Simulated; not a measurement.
Cost and result for the atomization energy of C4H5BO2S, SMILES `OB(O)c1ccsc1` (13 atoms, 13 bonds).

```xyz
13

O    -2.380   -0.837   -0.250
B    -1.421   -0.147    0.428
O    -1.784    0.465    1.598
C     0.016   -0.094   -0.161
C     1.147    0.574    0.395
C     2.278    0.442   -0.350
S     1.989   -0.499   -1.744
C     0.356   -0.719   -1.335
H    -3.229   -0.807    0.199
H    -1.068    0.934    2.028
H     1.132    1.140    1.320
H     3.260    0.846   -0.155
H    -0.296   -1.299   -1.972
```

Charge 0, multiplicity 1. Geometry: relaxed with PBE0-D4/def2-TZVP. It is one conformer, not always the lowest. Program: an electronic-structure code. All runs use 2 threads of an AMD EPYC 7R13 on a shared host and a share of an NVIDIA H100 80 GB. Times are those of one run each, without the atoms' runs, and a repeat can differ threefold. Electronic energies, without spin–orbit coupling; frozen cores. CCSD(T)/CBS adds CCSD(T) − MP2 in def2-TZVPP to the MP2 limit, and its time is that of the two runs behind it. T1 = 0.013; the RHF reference is unstable towards UHF. B3LYP takes the VWN-RPA correlation (the form of Gaussian; ORCA's B3LYP/G).

CCSD(T)/CBS is a level of theory with its own doubt, some kJ/mol a heavy atom from the limit and from the frozen cores, so smaller differences don't rank the functionals.

| level | functions | wall time |
| --- | --- | --- |
| PBE-D4/def2-TZVPP (with forces) | 329 | 3.5 s |
| PBE0-D4/def2-TZVPP | 329 | 3.7 s |
| r2SCAN-D4/def2-TZVPP (with forces) | 329 | 4.1 s |
| B2PLYP/def2-TZVPP | 329 | 4.9 s |
| B3LYP-D4/def2-TZVPP (with forces) | 329 | 5.5 s |
| MP2/def2-QZVPP | 619 | 5.5 s |
| ωB97X-V/def2-TZVPP | 329 | 6.5 s |
| ωB97M-V/def2-TZVPP (with forces) | 329 | 8.5 s |
| CCSD(T)/def2-TZVPP | 329 | 17 s |
| CCSD(T)/CBS(def2) | – | 22 s |

(1) What atomization energy does each give, and how far from CCSD(T)/CBS? (Estimate.)

## Answers

(1) Computed: 
```tsv
level	atomization (kJ/mol)	difference from CCSD(T)/CBS	per bond
PBE-D4/def2-TZVPP (with forces)	6264.4	245.3	18.9
PBE0-D4/def2-TZVPP	6109.4	90.3	6.9
r2SCAN-D4/def2-TZVPP (with forces)	6091.6	72.5	5.6
B2PLYP/def2-TZVPP	5979.4	-39.7	-3.1
B3LYP-D4/def2-TZVPP (with forces)	6022.5	3.4	0.3
MP2/def2-QZVPP	6177.9	158.8	12.2
ωB97X-V/def2-TZVPP	6031.3	12.2	0.9
ωB97M-V/def2-TZVPP (with forces)	6059.7	40.6	3.1
CCSD(T)/def2-TZVPP	5856.9	-162.2	-12.5
CCSD(T)/CBS(def2)	6019.1	0.0	0.0
```

In def2-TZVPP, CCSD(T) changes the Hartree–Fock value by +1526.4 kJ/mol (the triples alone add +128.4 kJ/mol) and MP2 changes it by +1751.9 kJ/mol; breaking electron pairs costs correlation energy, which Hartree–Fock lacks. The D4 term adds +58.6 kJ/mol with B3LYP and +30.8 kJ/mol with PBE0; it sums over pairs of atoms, weighted by their polarisabilities, and B3LYP, whose exchange is more repulsive, gets the larger term. From PBE to PBE0 (25 % exact exchange), in def2-TZVPP and without D4, the atomization energy moves by −149.3 kJ/mol: exact exchange takes away binding that semilocal exchange gives to molecules.
